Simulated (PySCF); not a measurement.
## Unknowns

All values are calculated (PySCF 2.14.0 with density-fitted response routines): GFN2-xTB geometry, σ from GIAO-PBE0/pcSseg-1. Non-relativistic Hamiltonian, equivalent nuclei averaged, single conformer, isolated molecule.

δ = σ(ref) − σ, references computed at the same level: TMS for ¹H (σref 31.72) and ¹³C (σref 186.93). Splittings of carbon signals by F and P are missing where no couplings were computed. Where no couplings were computed, multiplicities follow the n + 1 count of equivalent neighbours, and m marks all less simple cases (inequivalent or close neighbours, rings, F or P nearby). Shifts are as computed. Against solution values, carbons near 30 ppm lie about +3 ppm off and those near 130 ppm about +5 ppm. Of 1211 compounds with measured shifts, 218 miss one by over three times the rms of a fit or turn the order of signals round; such compounds aren't used in these exercises.

Task: C$_{9}$H$_{11}$P. ¹H NMR (400 MHz, computed): δ 7.92 (m, 2H), 7.64 (m, 2H), 7.64 (m, 1H), 6.85 (m, 1H), 6.12 (m, 1H), 5.71 (m, 1H), 1.32 (m, 3H). ¹³C{¹H} NMR (computed): δ 154.3 (CH), 147.1 (C), 139.9 (CH), 134.8 (CH), 133.8 (CH), 127.0 (CH2), 19.1 (CH3). Give a structure.

Result: `CP(C=C)c1ccccc1`. 7 carbon signals for 9 carbons: some carbons are equivalent by symmetry or fast rotation. Carbon types of the structure: 1 × C, 6 × CH, 1 × CH2, 1 × CH3, which accounts for all hydrogens. δC 154.3: alkene CH; the olefinic region. δC 147.1: substituted aromatic carbon. δC 139.9, 134.8, 133.8: aromatic CH; the aromatic region. δC 127.0: terminal =CH2 carbon; an sp2 carbon of a C=C bond.

The data come from this structure; uniqueness wasn't tested.

Task: C$_{7}$H$_{13}$O$_{2}$P. ¹H NMR (400 MHz, computed): δ 7.13 (m, 1H), 5.74 (m, 1H), 4.35 (m, 2H), 4.28 (m, 2H), 2.08 (d, 3H), 1.57 (m, 2H), 1.38 (m, 2H). ¹³C{¹H} NMR (computed): δ 157.6, 133.1, 67.7, 35.2, 23.9. Give a structure.

Result: SMILES C/C=C/P1(=O)CCOCC1. 5 carbon signals for 7 carbons: some carbons are equivalent by symmetry or fast rotation. Carbon types of the structure: 2 × CH, 4 × CH2, 1 × CH3, which accounts for all hydrogens. δC 157.6, 133.1: alkene CH; the olefinic region. δC 67.7: sp3 CH2 bonded to O; deshielded by the electronegative neighbour. δC 23.9: allylic methyl carbon; saturated and bonded to C and H only. δH 2.08: hydrogen on an allylic methyl carbon; allylic position.

The data come from this structure; uniqueness wasn't tested.

Task: C$_{5}$H$_{9}$FO$_{2}$Si. ¹H NMR (400 MHz, computed): δ 10.20 (d, 1H), 5.40 (d, 1H), 5.28 (m, 2H), 5.26 (m, 2H), 2.18 (s, 3H). ¹³C{¹H} NMR (computed): δ 191.0 (CH), 172.7 (C), 119.2 (CH), 76.4 (CH2), 23.4 (CH3). Identify the compound.

Result: SMILES C/C(=C/C=O)O[SiH2]CF. The formula gives 2 degrees of unsaturation (no ring in the answer). 5 carbon signals for 5 carbons: no two carbons are equivalent. Carbon types of the structure: 1 × C, 2 × CH, 1 × CH2, 1 × CH3, leaving 2 H on heteroatoms. δC 191.0: aldehyde carbonyl carbon; the double bond to the heteroatom, with no lone-pair donor beside it, deshields it most. δC 172.7: alkene carbon bearing oxygen; an sp2 carbon further deshielded by the attached heteroatom. δC 76.4: sp3 CH2 bonded to F and Si; the inductive effect lowers its shielding. δH 10.20: hydrogen on an aldehyde carbonyl carbon; deshielded by the polar, anisotropic C=O bond.

This is the structure that produced the data.

Timing: 3 timed runs behind this (PBE0/pcSseg-1 NMR shielding; inputs of 18 to 23 atoms) took 38 to 55 s of wall time each, on one thread of Arm Neoverse V1 or Arm Neoverse V2. The hosts were shared with other jobs, which can slow a run.
